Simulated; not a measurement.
Basis-set series for C$_{5}$H$_{12}$O$_{2}$Si (`C=CC[SiH](OC)OC`). Total charge 0; spin multiplicity 1. All single points use the PBE0-D4/def2-TZVP geometry. It is one conformer, not always the lowest.

```
functional       basis  functions  energy (Eh)  HOMO (eV)  LUMO (eV)
   PBE0-D4    def2-SVP        176   -636.87624      -6.99       0.43
   PBE0-D4  def2-QZVPP        829   -637.41650      -7.08       0.11
   ωB97M-V    def2-SVP        176   -637.20414      -9.20       2.57
   ωB97M-V  def2-QZVPP        829   -637.75996      -9.28       1.78
```

Give the rows for def2-TZVPP. (Estimate.)

Computed: 
```
functional       basis  functions  energy (Eh)  HOMO (eV)  LUMO (eV)
   PBE0-D4  def2-TZVPP        427   -637.38625      -7.06       0.20
   ωB97M-V  def2-TZVPP        427   -637.73128      -9.27       2.21
```

Positive LUMOs are unbound and depend on the basis.

Wall times of runs on this molecule (20 atoms): PBE0-D4/def2-SVP single point, 8.5 s; PBE0-D4/def2-TZVP relaxation, 71 s. They ran on one NVIDIA H100 GPU, with 3 threads (processor not recorded). Some GPUs were shared, so the times are rough. The program was a development build.
